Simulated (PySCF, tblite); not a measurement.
Isomers of C2H9N3Si2. Level: GFN2-xTB in tblite, geometry and Hessian alike; calculated harmonic values, unscaled, isolated species. This tight-binding method is rough: wavenumbers can miss measured ones by several per cent, in bad cases by 10 to 20. Modes of hydrogen on silicon can be 10 to 20 % off. One conformer each.

Electronic energies: PBE0/pcSseg-1 single points on the GFN2-xTB geometries (PySCF, gas phase).

```
               SMILES  electronic energy, lowest = 0 (kJ/mol)
 CN[Si@H](N)[SiH2]C#N                                    91.3
   N#C[SiH2]CN[SiH2]N                                   106.6
CN[Si@@H](C#N)[SiH2]N                                    94.4
 N#CC[Si@H](N)N[SiH3]                                     5.9
 N#C[Si@H](N)NC[SiH3]                                    87.5
  N#C[SiH2]C[SiH](N)N                                     0.0
```

Question: How do GFN2-xTB zero-point energies change the relative energies?

Answer: 
```tsv
SMILES	ZPE (kJ/mol)	of it from modes above 1550 cm⁻¹	electronic (kJ/mol)	with ZPE, lowest = 0 (kJ/mol)	lowest mode (cm⁻¹)	rings
N#C[SiH2]C[SiH](N)N	291.9	173.1	0.0	0.0	18	0
N#CC[Si@H](N)N[SiH3]	286.2	166.2	5.9	0.2	23	0
N#C[Si@H](N)NC[SiH3]	287.6	165.4	87.5	83.2	37	0
CN[Si@H](N)[SiH2]C#N	294.2	168.3	91.3	93.5	3	0
CN[Si@@H](C#N)[SiH2]N	294.4	168.6	94.4	96.9	32	0
N#C[SiH2]CN[SiH2]N	288.0	164.5	106.6	102.7	33	0
```

The zero-point energies span 8.2 kJ/mol, from `N#CC[Si@H](N)N[SiH3]` to `CN[Si@@H](C#N)[SiH2]N`. The order is unchanged.

Question: And how do the electronic energies of GFN2-xTB itself compare?

Answer: `N#C[SiH2]C[SiH](N)N` 144.9; `N#CC[Si@H](N)N[SiH3]` 0.0; `N#C[Si@H](N)NC[SiH3]` 131.4; `CN[Si@H](N)[SiH2]C#N` 149.2; `CN[Si@@H](C#N)[SiH2]N` 148.3; `N#C[SiH2]CN[SiH2]N` 130.9 kJ/mol, lowest = 0. Against the energies above, taken from the same isomer `N#C[SiH2]C[SiH](N)N`, the largest difference is 150.8 kJ/mol.

Question: What do entropy and thermal enthalpy add at 298.15 K and 1 bar (rigid rotor, harmonic oscillator, one conformer each)?

Answer: 
```
               SMILES  point group  symmetry number  S (J/(mol K))  H − H(0) (kJ/mol)  ZPE + H − H(0) − TS (kJ/mol)
 N#C[Si@H](N)NC[SiH3]           C1                1          441.0              32.57                         188.6
CN[Si@@H](C#N)[SiH2]N           C1                1          446.5              33.13                         194.4
   N#C[SiH2]CN[SiH2]N           C1                1          440.3              31.96                         188.6
```

Not tabulated: `N#C[SiH2]C[SiH](N)N` (lowest mode only 18 cm⁻¹); `N#CC[Si@H](N)N[SiH3]` (lowest mode only 23 cm⁻¹); `CN[Si@H](N)[SiH2]C#N` (lowest mode only 3 cm⁻¹).

Wall times with 16 atoms in the input: PBE0/pcSseg-1 NMR shielding in PySCF (6 runs), 25 to 60 s each. They ran on one thread of Arm Neoverse N1 or Arm Neoverse V1. The hosts were shared with other jobs, which can slow a run.
